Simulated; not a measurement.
C₅H₁₁O₃, charge -1, singlet, at a GFN2-xTB geometry (a state made from the parent by changing its charge) (a gas-phase anion, which may not be bound at this level); CCSD(T)/STO-3G.

Here is a job for the program.
Input:
```yaml
crystal:
  periodic: [false, false, false]
  atoms:
    - {symbol: C, position_ang: [-3.93813186, 0.42639056, -0.18092036]}
    - {symbol: O, position_ang: [-2.66673274, 0.37620914, 0.39975709]}
    - {symbol: C, position_ang: [-1.67106276, -0.04251117, -0.51103363]}
    - {symbol: C, position_ang: [-0.30625530, -0.04512537, 0.17319723]}
    - {symbol: O, position_ang: [0.62913748, -0.50248614, -0.75970812]}
    - {symbol: C, position_ang: [1.92040989, -0.78570668, -0.19492530]}
    - {symbol: C, position_ang: [2.73596814, 0.41856462, 0.40718386]}
    - {symbol: O, position_ang: [3.94841891, 0.08901534, 0.74170506]}
    - {symbol: H, position_ang: [-4.25123502, -0.56067449, -0.54990048]}
    - {symbol: H, position_ang: [-3.96872453, 1.13338012, -1.02186076]}
    - {symbol: H, position_ang: [-4.62798104, 0.75731419, 0.59446895]}
    - {symbol: H, position_ang: [-1.89534388, -1.05535982, -0.88046116]}
    - {symbol: H, position_ang: [-1.63840267, 0.63301139, -1.37882993]}
    - {symbol: H, position_ang: [-0.33803835, -0.70667956, 1.05412469]}
    - {symbol: H, position_ang: [-0.07216048, 0.96936563, 0.52334192]}
    - {symbol: H, position_ang: [2.49653426, -1.20090522, -1.02455141]}
    - {symbol: H, position_ang: [1.81384710, -1.56113191, 0.57912330]}
    - {symbol: H, position_ang: [2.65500603, 1.24483778, -0.38776092]}
    - {symbol: H, position_ang: [2.09434067, 0.81526367, 1.27726250]}
basis:
  gaussian:
    orbitals: STO-3G
total_charge: -1
magnetization: {spin_polarized: false}
correlation: {method: ccsd_t, electrons: outside_noble_gas}
accuracy: high
```

**Question.** What does the program print? Leave out banner, timings and long lists.

**Answer.** 
```
Functional definition: HF
1135 factors; integrals over basis functions are off by at most 1.2e-8 eV
mean field evaluation 1: about -11277.3310 eV, gradient 4.3e1 eV
mean field evaluation 2: about -11277.9235 eV, gradient 4.3e1 eV
mean field evaluation 4: about -11284.5215 eV, gradient 3.5e0 eV
mean field evaluation 8: about -11284.5753 eV, gradient 6.4e-2 eV
mean field evaluation 16: about -11283.1778 eV, gradient 1.6e1 eV
mean field -11284.57529588 eV, -414.7004931637 hartree, gradient 9.4e-9 eV, S^2 0.000000; 0 other end points of the search recorded, 0 dependent functions left out
8 core orbitals not correlated
reference -11284.57529588 eV, -414.7004931637 hartree; 25, 25 occupied and 18, 18 virtual orbitals, 1135 factors
second order -9.64220434 eV of doubles, -0.00000000 eV of singles
cycle   1  -11.46434739 eV  change    -1.8e0 eV  update   1.2e-1
cycle   2  -12.26762102 eV  change   -8.0e-1 eV  update   4.0e-2
cycle   3  -12.46093408 eV  change   -1.9e-1 eV  update   2.0e-2
cycle   4  -12.47592731 eV  change   -1.5e-2 eV  update   4.8e-3
cycle   5  -12.47450119 eV  change    1.4e-3 eV  update   2.0e-3
cycle   6  -12.47365754 eV  change    8.4e-4 eV  update   7.0e-4
cycle   7  -12.47336824 eV  change    2.9e-4 eV  update   3.0e-4
cycle   8  -12.47323642 eV  change    1.3e-4 eV  update   1.5e-4
cycle   9  -12.47317626 eV  change    6.0e-5 eV  update   7.0e-5
cycle  10  -12.47318770 eV  change   -1.1e-5 eV  update   2.8e-5
cycle  11  -12.47319893 eV  change   -1.1e-5 eV  update   1.5e-5
cycle  12  -12.47320054 eV  change   -1.6e-6 eV  update   6.7e-6
cycle  13  -12.47320100 eV  change   -4.6e-7 eV  update   2.9e-6
cycle  14  -12.47319806 eV  change    2.9e-6 eV  update   1.2e-6
cycle  15  -12.47319729 eV  change    7.7e-7 eV  update   5.0e-7
cycle  16  -12.47319691 eV  change    3.7e-7 eV  update   2.3e-7
cycle  17  -12.47319687 eV  change    4.4e-8 eV  update   1.1e-7
cycle  18  -12.47319690 eV  change   -3.5e-8 eV  update   5.6e-8
cycle  19  -12.47319692 eV  change   -1.5e-8 eV  update   3.4e-8
cycle  20  -12.47319647 eV  change    4.5e-7 eV  update   1.3e-7
cycle  21  -12.47319640 eV  change    6.9e-8 eV  update   3.5e-8
cycle  22  -12.47319637 eV  change    2.6e-8 eV  update   1.2e-8
cycle  23  -12.47319637 eV  change   5.5e-10 eV  update   5.1e-9
perturbative correction -0.22112167 eV, -0.0081260714 hartree
Total energy: -11297.26961391 eV, -415.1670007470 hartree
```
